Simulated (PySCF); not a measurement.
PySCF was given this input:
```python
from pyscf import gto, scf

mol = gto.M(
    atom='''
Sb    1.05305002    0.53019418    0.29488379
I    -1.84640960    1.61664365   -2.43212075
I    -0.13338922   -1.76468068    1.23936314
''',
    basis='def2-svp',
    ecp={'I': 'def2-svp', 'Sb': 'def2-svp'},
    spin=1,
    verbose=5,
)

mf = scf.UHF(mol)
mf.kernel()
mo_i, mo_e, stable_i, stable_e = mf.stability(internal=True, external=True, return_status=True, nroots=6, tol=1e-6)
print('internally stable:', stable_i, ' externally stable:', stable_e)
if not stable_i:
    umf = mf.copy()
    umf.scf_summary = {}
    umf.kernel(umf.make_rdm1(mo_i, mf.mo_occ))
mf.analyze()
```

Q: What does the first SCF of this run (`mf`, before any instability is followed) give for the dipole moment, number of basis functions, total energy, HOMO energy, nuclear repulsion energy, <S^2>?

A: 
```yaml
dipole_moment: 9.30 D
number_of_basis_functions: 78
total_energy: -832.5260 Eh
HOMO energy: -7.29 eV
nuclear_repulsion_energy: 247.0400 Eh
"<S^2>": 0.916
```

These values belong to the state on which the first SCF converged, which is not the lowest: the stability analysis finds it internally unstable, and following the instability leads to a lower UHF solution at -832.6049 Eh with <S^2> = 1.774. One Sb–I bond is stretched to 1.5 times its length here.
